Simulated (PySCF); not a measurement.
**Bh¹⁰⁵⁺ (bohrium, charge +105): Hartree-Fock from Schrödinger to Dirac-Coulomb-Breit**

Occupied: 1s1/2. Hartree-Fock calculated with PySCF 2.14 in an uncontracted even-tempered set (18 s from 41 bohr⁻², ratio 2.3; 16 p from 50 bohr⁻², ratio 2.3), Gaussian nucleus throughout. NR is non-relativistic, sf-X2C the spin-free one-electron X2C Hamiltonian, X2C adds the bare one-electron spin-orbit term, X2C-SNSO screens it by Boettger's factors, DC is four-component Dirac-Coulomb, and the Gaunt and Breit terms are added at first order (total energies over the DC spinors, levels after relaxing the spinors in that mean field). QED terms are absent. Levels marked empty are virtual spinors of this ion.

| level (eV) | NR | sf-X2C | X2C | X2C-SNSO |
| --- | --- | --- | --- | --- |
| 1s1/2 | -153927.5 | -187960.2 | -187960.2 | -187960.2 |
| 2s1/2 (empty) | -37787.5 | -48510.9 | -48510.9 | -48510.9 |
| 2p1/2 (empty) | -37588.3 | -41143.7 | -48329.6 | -48227.1 |
| 2p3/2 (empty) | -37588.3 | -41143.7 | -39021.4 | -39038.8 |
| 3s1/2 (empty) | -16743.5 | -20381.2 | -20381.2 | -20381.2 |

Where do the four-component calculations put these levels?

1s1/2: DC -188304.7, DC+Gaunt -187744.9, DC+Breit -187744.9; 2s1/2 (empty): DC -48563.2, DC+Gaunt -48492.7, DC+Breit -48501.8; 2p1/2 (empty): DC -48232.7, DC+Gaunt -48088.6, DC+Breit -48104.2; 2p3/2 (empty): DC -39058.7, DC+Gaunt -39004.1, DC+Breit -39019.9; 3s1/2 (empty): DC -20395.9, DC+Gaunt -20377.0, DC+Breit -20379.6 (eV).

| Hamiltonian | E (hartree) | E − E(DC) (hartree) | CPU seconds |
| --- | --- | --- | --- |
| NR | -11380.1049 | 2551.6828 | 0.28 |
| sf-X2C | -13919.0414 | 12.7463 | 0.17 |
| X2C | -13919.0414 | 12.7463 | 0.17 |
| X2C-SNSO | -13919.0414 | 12.7463 | 0.17 |
| DC | -13931.7876 | 0.0000 | 3.5 |
| DC+Gaunt | -13911.0966 | 20.6910 | 5.8 |
| DC+Breit | -13911.0966 | 20.6910 | 54 |

Weight of the small component: 1s1/2 0.184, 2s1/2 0.0474, 2p1/2 0.0476, 2p3/2 0.0384, 3s1/2 0.0199.

Koopmans' value for the highest occupied level at DC+Breit: 187744.9 eV, against an ionisation energy of 187260 ± 12 eV (theoretical estimate listed by NIST; NIST Atomic Spectra Database, ionization energies); the former lacks relaxation, correlation, QED and recoil.

The whole ladder took 65 s of wall time on 1 thread of Intel(R) Xeon(R) 6975P-C (shared host), launched as `OMP_NUM_THREADS=1 python relrun2.py TASK.json OUT` (a driver that calls PySCF for each Hamiltonian).
